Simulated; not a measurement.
Reactions of C₂H₈BSb, SMILES `CB[CH2][SbH2]`.

Computed with an electronic-structure code on PBE0-D4/def2-TZVP structures; ΔE is electronic, products minus reactants. CCSD(T)/CBS is the MP2 limit (def2-TZVPP, def2-QZVPP) plus CCSD(T) − MP2 in def2-TZVPP, frozen cores. This one scheme is used for every species. Functionals use def2-TZVPP. Triplets are unrestricted, without spin–orbit coupling. def2 core potentials past Kr. For Ge, Sb outer-core shells are correlated without core-valence functions, which leaves a few kJ/mol of doubt a bond. Scalar relativity is left out up to krypton. One conformer a species, not always the lowest.

| reaction | ωB97X-V (eV) | CCSD/CBS(def2) (eV) |
| --- | --- | --- |
| `CB[CH2][SbH2]` + `O[SiH](O)F` → `CBO[SiH](O)F` + `[CH3][SbH2]` | -1.09 | -1.04 |
| `CB[CH2][SbH2]` + `CCN` → `CC[NH][SbH2]` + `CBC` | 0.19 | 0.25 |
| `CB[CH2][SbH2]` + `[SH][GeH3]` → `CB[S][GeH3]` + `[CH3][SbH2]` | -0.62 | -0.57 |
| `CB[CH2][SbH2]` + `O=CO` → `CBOC=O` + `[CH3][SbH2]` | -0.80 | -0.77 |
| `CB[CH2][SbH2]` + H₂ → `BC` + `[CH3][SbH2]` | 0.16 | 0.19 |
| `CB[CH2][SbH2]` + H₂S → `S[CH2][SbH2]` + `BC` | 1.00 | 1.05 |
| `CB[CH2][SbH2]` + H₂ → `CBC` + stibine | -0.24 | -0.15 |
| `CB[CH2][SbH2]` + H–F → `CBF` + `[CH3][SbH2]` | -1.27 | -1.15 |
| `CB[CH2][SbH2]` + CH₃OH → `CBCOC` + stibine | 0.74 | 0.94 |
| `CB[CH2][SbH2]` → `C[BH][SbH2]` + `[CH2]` (triplet) | 5.04 | 4.86 |

Question: Give the CCSD(T)/CBS values in the same order. (Best estimate.)

Answer: the program gave: -1.00, 0.28, -0.57, -0.73, 0.27, 1.08, -0.05, -1.09, 0.99, 5.01 eV.

Largest T1 diagnostic: 0.016, for `O=CO`.

Wall times of runs on species here (2 to 14 atoms): PBE0-D4/def2-TZVPP single point (22 runs), 0.05 to 3.4 s each on 2 to 4 threads; PBE0-D4/def2-TZVP vibrational analysis (17 runs), 0.15 s to 2.1 min each on 2 threads. They ran on various AMD EPYC, Arm Neoverse and Intel Xeon processors (where recorded). Some hosts were shared, and the program was a development build.
